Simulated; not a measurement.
Starting geometry of a relaxation: Cl2H4O2Si2 (intended: SMILES O[SiH](O)[SiH](Cl)Cl), every atom displaced at random, sigma 0.45 A.

```xyz
10

O     -1.9497    -0.6051    -0.9016
Si    -0.4858    -0.6959     0.7398
O     -1.1773     2.0952    -0.8050
Si     1.1762    -0.1702    -0.1670
Cl     1.7771     1.4269    -1.8953
Cl     1.7589    -2.5707    -0.2229
H     -1.0217    -1.4807    -0.8854
H     -1.5639    -0.3010     1.7104
H     -0.7116     1.8333     1.7225
H      2.1977     0.4682     0.7044
```
Charge 0, spin multiplicity 1.

Calculation: PBE0/def2-TZVP, restricted.

After 39 energy evaluations the energy has fallen by 19.89 eV and the intended bonds are there. Against the start: Newly counted as bonds: O1–Si2 (2.20 → 1.64 Å), O1–H7 (1.28 → 0.96 Å), Si2–O3 (3.26 → 1.64 Å), O3–H9 (2.58 → 0.96 Å). The end point (C1): minimum.

Final geometry:
Bonds (Å): O1–Si2 1.640, O1–H7 0.960, Si2–O3 1.642, Si2–Si4 2.350, Si2–H8 1.482, O3–H9 0.959, Si4–Cl5 2.066, Si4–Cl6 2.054, Si4–H10 1.480; angles (°): Si2–O1–H7 117.4, O1–Si2–O3 114.3, O1–Si2–Si4 109.2, O1–Si2–H8 104.5, O3–Si2–Si4 103.2, O3–Si2–H8 111.5, Si4–Si2–H8 114.5, Si2–O3–H9 118.8, Si2–Si4–Cl5 106.1, Si2–Si4–Cl6 110.1, Si2–Si4–H10 117.6, Cl5–Si4–Cl6 108.8, Cl5–Si4–H10 106.8, Cl6–Si4–H10 107.1.

Bonds are judged by distance (1.2 times the sum of covalent radii, 1.32 for bridging hydrogen, 1.5 where pieces are held stiffly; atoms across a flat four-ring of two O, N, S or halogen bridges, and doubly bridged s-block atoms, are not joined).
